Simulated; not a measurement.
Reactions of CH₄ClNOSi, SMILES `OC(Cl)=N[SiH3]`.

Gas-phase electronic energies from the program, PBE0-D4/def2-TZVP geometries. CBS: MP2 limit from def2 TZ/QZ plus the TZ coupled-cluster correction, frozen cores. This one scheme is used for every species. Double bonds are as drawn, so ΔE can hold a change between cis and trans. Functionals use def2-TZVPP. B3LYP here is the variant with VWN-RPA as its local correlation; programs differ in this. Each species was taken in one conformer, which may not be the lowest. Close contacts that the SMILES don't draw, and that count in the energies: H···Al 2.00 Å in `C[SiH]([AlH2])N[SiH3]`.

```
                                                                     reaction  CCSD/CBS(def2) (eV)  r2SCAN-D4 (eV)  ωB97X-V (eV)  B3LYP-D4 (eV)  CCSD(T)/CBS(def2) (eV)
                          `O/C(Cl)=N/[SiH3]` + CH₄ → `C/C(Cl)=N\[SiH3]` + H₂O                 0.07            0.27          0.23           0.19                    0.08
            `O/C(Cl)=N/[SiH3]` + `FC(F)(F)S` → `FC(F)(F)S[SiH3]` + `N=C(O)Cl`                -0.05           -0.07         -0.06          -0.02                   -0.05
                                        `O/C(Cl)=N/[SiH3]` → `N=C(Cl)[SiH2]O`                -0.79           -0.64         -0.64          -0.68                   -0.78
                                     `O/C(Cl)=N/[SiH3]` → `N[Si@H]1O[C@H]1Cl`                -0.52           -0.38         -0.42          -0.30                   -0.49
                          `O/C(Cl)=N/[SiH3]` + NH₃ → `N/C(Cl)=N/[SiH3]` + H₂O                -0.22           -0.22         -0.17          -0.24                   -0.22
`O/C(Cl)=N/[SiH3]` + `C[SiH](N)[AlH2]` → `C[SiH]([AlH2])N[SiH3]` + `N=C(O)Cl`                -0.25           -0.29         -0.25          -0.22                   -0.26
                           `O/C(Cl)=N/[SiH3]` + NH₃ → `N/C(O)=N\[SiH3]` + HCl                -0.54           -0.51         -0.56          -0.51                   -0.49
```

Largest T1 diagnostic: 0.013, for `O/C(Cl)=N/[SiH3]`.

Wall-clock times of runs on species here (2 to 15 atoms): PBE0-D4/def2-TZVPP single point (15 runs), 0.2 to 3.2 s each on 2 to 4 threads, plus one NVIDIA H100 GPU for one of the runs; PBE0-D4/def2-TZVP vibrational analysis (12 runs), 0.8 s to 2.6 min each on 2 to 4 threads. They ran on various AMD EPYC, Arm Neoverse and Intel Xeon processors (where recorded). Some hosts and some GPUs were shared, and the program was a development build.
